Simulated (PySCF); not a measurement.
2,2-difluorooxete (C3H2F2O), SMILES FC1(F)C=CO1. Atoms are numbered in the order given.

```xyz
8

F     -1.1380     0.0227     1.0767
C     -0.3531     0.0635     0.0000
F     -1.1380     0.0227    -1.0767
C      0.8160     1.0304     0.0000
C      1.5813    -0.0672     0.0000
O      0.5816    -1.0402     0.0000
H      0.9330     2.1090     0.0000
H      2.6329    -0.3556     0.0000
```
Charge 0, spin multiplicity 1.

Geometry optimised at B3LYP-D3(BJ)/def2-SVP.

Calculation: PBE/def2-TZVP run with PySCF.

ESP charges are fitted to the potential on shells at 1.4 to 2.0 van der Waals radii. Atomic charges (e):

```csv
atom,IAO,ESP fit,meta-Löwdin
F1,-0.25,-0.20,-0.24
C2,0.72,0.74,0.69
F3,-0.25,-0.20,-0.24
C4,-0.30,-0.57,-0.27
C5,0.09,0.13,0.11
O6,-0.37,-0.33,-0.35
H7,0.18,0.26,0.15
H8,0.18,0.18,0.15
```

Q: Give the Mayer and Wiberg (Löwdin basis) orders of the bonds. (Estimate from the structure and the level; the computed values follow.)

A: 
| bond | Mayer | Wiberg |
|---|---|---|
| F1–C2 | 1.20 | 1.81 |
| C2–F3 | 1.20 | 1.81 |
| C2–C4 | 0.99 | 1.12 |
| C4–C5 | 1.84 | 1.99 |
| C2–O6 | 1.04 | 1.32 |
| C5–O6 | 1.06 | 1.49 |
| C4–H7 | 0.93 | 0.88 |
| C5–H8 | 0.94 | 0.89 |
